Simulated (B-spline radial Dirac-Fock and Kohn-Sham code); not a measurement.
Photoabsorption cross section of Rf⁺ by shell

System: rutherfordium as Rf⁺, configuration 1s2 2s2 2p6 3s2 3p6 3d10 4s2 4p6 4d10 4f14 5s2 5p6 5d10 5f14 6s2 6p6 6d1 7s2 (predicted ground configuration).

Method: independent-particle photoionisation in a Dirac-Hartree-Slater potential with a Latter tail, all multipoles, thresholds from Dirac-Fock ΔSCF. Computed with an atomic code on a B-spline grid.

Computed thresholds (eV): K 156814.0, L1 30991.4, L2 29987.2, L3 22885.8, M1 8206.5, M2 7745.6, M3 6045.5, M4 5342.9, M5 5030.2, N1 2283.8, N2 2067.0, N3 1593.8, N4 1256.7, N5 1174.7, N6 729.7, N7 707.0, O1 560.9, O2 467.8, O3 343.5, O4 206.6, O5 188.1, O6 32.61, O7 29.72, P1 95.99, P2 64.46, P3 42.86, P4 13.24, P5 12.57, Q1 14.05.

| photon energy (eV) | total (b) | K (%) | L (%) | M (%) | N (%) | O (%) | P (%) | Q (%) |
| --- | --- | --- | --- | --- | --- | --- | --- | --- |
| 21.22 | 7.231e+06 | – | – | – | – | – | 83.1 | 16.9 |
| 50.9 | 9.966e+06 | – | – | – | – | 60.7 | 38.4 | 0.9 |
| 68.2 | 1.820e+07 | – | – | – | – | 76.1 | 23.6 | 0.3 |
| 100 | 2.562e+07 | – | – | – | – | 93.1 | 6.8 | 0.1 |
| 800 | 2.382e+06 | – | – | – | 66.3 | 32.4 | 1.3 | 0.0 |
| 1010 | 3.525e+06 | – | – | – | 82.8 | 16.5 | 0.6 | 0.0 |
| 2000 | 1.204e+06 | – | – | – | 83.8 | 15.5 | 0.7 | 0.0 |
| 2984.4 | 515600 | – | – | – | 82.9 | 16.2 | 0.8 | 0.0 |
| 3970 | 267300 | – | – | – | 82.1 | 16.9 | 1.0 | 0.0 |
| 4000 | 262600 | – | – | – | 82.0 | 16.9 | 1.0 | 0.0 |
| 30000 | 21170 | – | 68.7 | 22.9 | 6.5 | 1.7 | 0.2 | 0.0 |
| 39400 | 12320 | – | 73.4 | 19.4 | 5.5 | 1.4 | 0.2 | 0.0 |
| 59318.2 | 4332 | – | 74.1 | 18.9 | 5.3 | 1.4 | 0.2 | 0.0 |
| 79100 | 2049 | – | 74.3 | 18.7 | 5.3 | 1.4 | 0.2 | 0.0 |
| 158000 | 1214 | 72.5 | 20.5 | 5.1 | 1.4 | 0.4 | 0.1 | 0.0 |
